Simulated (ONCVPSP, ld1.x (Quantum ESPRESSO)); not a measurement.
**Pseudopotentials across the periodic table**

Generated with ld1.x 7.5 (TM, RRKJ, ultrasoft, PAW), atompaw 4.2 or ONCVPSP 4.0.1. The cutoff is in Ry: for ld1.x and atompaw files where the sum of valence levels is converged to 10 mRy in a Bessel basis, for ONCV files where the hardest occupied wave has 1 mHa per electron of residual kinetic energy. The error is the largest all-electron minus pseudo excitation energy over each file’s own test configurations (ionisations up to +4, promotions, holes and added fractions of an electron), all of which were solved. The labels leave out finer settings (local radius, basis sizes, second energies), which also bear on the numbers. Spin-polarised tests are not counted. The rows are a selection from randomly drawn settings: files with unsolved tests, undetermined cutoffs or missed reference levels are left out.

A true bound ghost makes a file unfit for plane-wave use even where its test errors are small: the radial tests pick states by their node count and pass the ghost by.

```csv
element,potential,cutoff (Ry),largest error (meV),bound ghosts
S,"ultrasoft, LDA (PZ), scalar-relativistic, rc 1.20/1.40 (sp), local smoothed, core correction no, reference 3s2 3p4",15,+63,s
As,"ONCV, Wu-Cohen, scalar-relativistic, rc 1.50/1.32/1.68 (spd), local smoothed, core correction yes, reference 4s2 4p2, qcut 3.5/5.9/5.9, projectors 3/2/1",57,-60,"s, p"
Se,"ONCV, LDA (Perdew-Zunger), scalar-relativistic, rc 1.60/2.00/1.60 (spd), local d, core correction yes, reference 4s1 4p5, qcut 3.9/4.1/7.1, projectors 1/2/0",77,-52,none
Hg,"PAW, BLYP, scalar-relativistic, rc 1.25/2.00/2.40 (spd), local smoothed, core correction yes, reference 5s2 5p6 5d10 6s1.5 6p0",35,-165,s
Am,"ONCV, PBE, fully relativistic, rc 2.55/1.75/3.65 (spd), local smoothed, core correction yes, reference 6s2 6p6 6d1 7s1.5, qcut 4.2/5.3/3.8, projectors 2/2/2",41,-280,s
```

Problem. Fill in the row for Ac: TM, LDA (PZ), fully relativistic, rc 2.85/2.35/4.15/4.50 (spdf), local s, core correction yes, reference 6p6 6d1 7s2 7p0.

Solution. cutoff 25 Ry, largest error -528 meV, bound ghosts: f5/2, f7/2.

Problem. Fill in the row for Th: ONCV, BLYP, fully relativistic, rc 2.30/2.90/3.80/4.15 (spdf), local smoothed, core correction yes, reference 6s2 6p6 6d2 7s1.75 7p0.25, qcut 4.5/5/3.4/2.7, projectors 3/3/2/2.

Solution. cutoff 17 Ry, largest error -50 meV, bound ghosts: none.

Run times: 7 timed runs behind this took 2.5 to 19 s of wall time each (median 3.1 s), on one thread (processor not recorded).
